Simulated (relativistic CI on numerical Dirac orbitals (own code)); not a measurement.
## Electric-dipole transitions in Th²⁰⁺

Computed by Dirac-Coulomb-Breit CI, separate exchange-only KLI orbitals for each configuration, QED by a radiative potential, unscaled Slater integrals (own radial code, finite nucleus).

CI space (outside the closed core [Kr] 4d10 4f14): 5s²5p⁶5d², 5s²5p⁶5d5f, 5s²5p⁵5d³, 5s²5p⁶5d6s, 5s²5p⁶5d5g, 5s5p⁶5d³, 5s²5p⁵5d²5f, 5s²5p⁶5d6p, 5s²5p⁶5f6s, 5s²5p⁶6s6p, 5s²5p⁶5d6d, 5s5p⁶5d²5f, 5s²5p⁵5d²5g, 5s²5p⁵5d²6s, 5s²5p⁶5d7s, 5s²5p⁶5f5g, 5s²5p⁶5d6f, 5s5p⁶5d²5g, 5s²5p⁵5d²6p, 5s²5p⁶5d7p, 5s²5p⁶5g6p, 5s²5p⁶5f², 5s²5p⁵5f³, 5s²5p⁶6s², 5s²5p⁵5f6s², 5s²5p⁶5g², 5s²5p⁵5f5g², 5p⁶5d⁴, 5p⁵5d⁵, 5p⁵5d⁴5f, 5s²5p⁶5f6p, 5s²5p⁵5f²6p, 5s²5p⁶6p², 5s²5p⁵5f6p², 5s²5p⁶5g6s, 5s²5p⁵5f5g6s. Double excitations out of closed p, d and f shells are left out; levels of such configurations are missing from the list, as are those of other unlisted configurations, and high levels can miss mixing partners. These lack a partner that the ground configuration has and come out too high: 5s5p⁶5d²5f, 5s²5p⁵5d²5g, 5s²5p⁵5d²6s, 5s5p⁶5d²5g, 5s²5p⁵5d²6p.

```tsv
λ vac (nm)	Lower	Upper	A (s⁻¹)	E lower (cm⁻¹)	E upper (cm⁻¹)
5.9451	5s²5p⁶5d² ³F2 [1]	5s²5p⁵5d²6s ³G°3 [174]	6.23e+11	0	1682054
5.9762	5s²5p⁶5d² ³F3 [3]	5s²5p⁵5d²6s ³G°4 [209]	5.62e+11	66514	1739820
5.9927	5s²5p⁶5d² ¹G4 [5]	5s²5p⁵5d²6s ³G°5 [228]	4.97e+11	88938	1757633
7.4465	5s²5p⁶5d² ³F2 [1]	5s²5p⁵5d³ ³D°1 [128]	1.10e+12	0	1342921
7.4951	5s²5p⁶5d² ³F3 [3]	5s²5p⁵5d³ ³D°2 [141]	6.70e+11	66514	1400727
7.5807	5s²5p⁶5d² ³P2 [4]	5s²5p⁵5d³ ³S°1 [143]	1.64e+12	84119	1403257
7.6109	5s²5p⁶5d² ³P2 [4]	5s²5p⁵5d³ ³F°3 [140]	8.73e+11	84119	1398020
7.6133	5s²5p⁶5d² ¹G4 [5]	5s²5p⁵5d³ ³F°4 [142]	1.12e+12	88938	1402425
7.6273	5s²5p⁶5d² ³P1 [6]	5s²5p⁵5d³ ³D°2 [141]	1.38e+12	89647	1400727
7.6389	5s²5p⁶5d² ¹G4 [5]	5s²5p⁵5d³ ³F°3 [140]	1.00e+12	88938	1398020
7.6643	5s²5p⁶5d² ³P2 [8]	5s²5p⁵5d³ ¹D°2 [154]	1.18e+12	160127	1464886
7.6672	5s²5p⁶5d² ¹G4 [5]	5s²5p⁵5d³ ³F°4 [139]	9.00e+11	88938	1393201
7.7256	5s²5p⁶5d² ³P2 [8]	5s²5p⁵5d³ ³D°3 [152]	9.09e+11	160127	1454531
7.7360	5s²5p⁶5d² ³F4 [7]	5s²5p⁵5d³ ¹F°3 [150]	1.06e+12	148156	1440817
7.7380	5s²5p⁶5d² ³F4 [7]	5s²5p⁵5d³ ³G°5 [149]	1.81e+12	148156	1440478
7.7434	5s²5p⁶5d² ³F4 [7]	5s²5p⁵5d³ ³F°4 [148]	1.96e+12	148156	1439580
7.7462	5s²5p⁶5d² ³F3 [3]	5s²5p⁵5d³ ³D°2 [131]	1.14e+12	66514	1357473
7.7476	5s²5p⁶5d² ¹S0 [9]	5s²5p⁵5d³ ¹P°1 [155]	1.76e+12	206634	1497355
7.7581	5s²5p⁶5d² ³P2 [8]	5s²5p⁵5d³ ¹P°1 [151]	1.87e+12	160127	1449098
7.8083	5s²5p⁶5d² ³P2 [8]	5s²5p⁵5d³ ¹F°3 [150]	5.88e+11	160127	1440817
7.9500	5s²5p⁶5d² ³F2 [1]	5s²5p⁵5d³ ³F°2 [110]	1.69e+12	0	1257863
8.1781	5s²5p⁶5d² ³F3 [3]	5s²5p⁵5d³ ³G°4 [113]	7.60e+11	66514	1289290
8.2354	5s²5p⁶5d² ³F3 [3]	5s²5p⁵5d³ ⁵G°3 [111]	6.28e+11	66514	1280778
8.2590	5s²5p⁶5d² ¹G4 [5]	5s²5p⁵5d³ ¹H°5 [117]	1.03e+12	88938	1299737
8.3125	5s²5p⁶5d² ³P2 [4]	5s²5p⁵5d³ ³D°2 [112]	6.95e+11	84119	1287129
8.3566	5s²5p⁶5d² ³P2 [4]	5s²5p⁵5d³ ⁵G°3 [111]	4.41e+11	84119	1280778
9.0288	5s²5p⁶5d² ³F2 [1]	5s²5p⁶5d5f ³G°3 [93]	2.05e+12	0	1107570
9.3262	5s²5p⁶5d² ¹G4 [5]	5s²5p⁶5d5f ¹H°5 [106]	5.28e+11	88938	1161187
9.3405	5s²5p⁶5d² ³F3 [3]	5s²5p⁶5d5f ³G°4 [100]	8.87e+11	66514	1137118
9.3653	5s²5p⁶5d² ³F3 [3]	5s²5p⁶5d5f ³D°3 [98]	3.94e+11	66514	1134286
9.3886	5s²5p⁶5d² ³P0 [2]	5s²5p⁶5d5f ³D°1 [91]	7.30e+11	36730	1101856
9.5223	5s²5p⁶5d² ³P2 [4]	5s²5p⁶5d5f ³D°3 [98]	5.81e+11	84119	1134286
9.5404	5s²5p⁶5d² ¹G4 [5]	5s²5p⁶5d5f ³G°4 [100]	3.23e+11	88938	1137118
9.5484	5s²5p⁵5d³ ³F°3 [13]	5s²5p⁵5d²5f ³G4 [309]	7.84e+11	768164	1815458
9.5711	5s²5p⁶5d² ¹G4 [5]	5s²5p⁶5d5f ³G°5 [97]	5.42e+11	88938	1133753
9.7732	5s²5p⁵5d³ ⁵D°3 [14]	5s²5p⁵5d²5f ⁵F4 [314]	5.05e+11	795147	1818348
9.7824	5s²5p⁶5d² ³F2 [1]	5s²5p⁶5d5f ³F°2 [81]	3.64e+11	0	1022249
9.8714	5s²5p⁶5d² ³F4 [7]	5s²5p⁶5d5f ¹H°5 [106]	3.69e+11	148156	1161187
10.060	5s²5p⁶5d² ³F3 [3]	5s²5p⁵5d³ ³D°3 [87]	2.59e+11	66514	1060503
10.127	5s²5p⁶5d² ³P2 [8]	5s²5p⁶5d5f ¹F°3 [104]	6.49e+11	160127	1147543
10.146	5s²5p⁶5d² ³F4 [7]	5s²5p⁶5d5f ³G°5 [97]	3.12e+11	148156	1133753
10.262	5s²5p⁶5d² ³F4 [7]	5s²5p⁶5d5f ³F°4 [95]	6.38e+11	148156	1122635
10.332	5s²5p⁶5d² ³F3 [3]	5s²5p⁶5d5f ¹G°4 [84]	1.70e+11	66514	1034418
10.485	5s²5p⁶5d² ³F4 [7]	5s²5p⁵5d³ ³D°3 [92]	5.02e+11	148156	1101936
10.577	5s²5p⁶5d² ¹G4 [5]	5s²5p⁶5d5f ¹G°4 [84]	1.99e+11	88938	1034418
```

Terms are leading LS components. Brackets give the number of a level in order of energy, since labels repeat. The list gives strong lines, with weight on those to low levels, without lines whose two gauges differ by over a factor of 2.5, among the lowest 400 of 6605 levels, so that lines to higher ones, which can be the strongest, are missing. Levels whose partners in the same complex of configurations lie outside the list can be far off, and so can their lines. Rates are taken at the computed energies, electric ones in the length gauge.

At this charge energies of transitions that change n are usually good to better than 1 %, and those within a shell (Δn = 0) to a few per cent. Terms inside the open d or f shell come out 10 to 20 % too wide with unscaled integrals.

LS names give the leading component of a level, which can be under half, so a name can repeat, a term be missing and a line seem to break the LS rules.

Timing: the run behind this took 11 s of wall time on one thread of Arm Neoverse V1. The host was shared, so the time is rough.
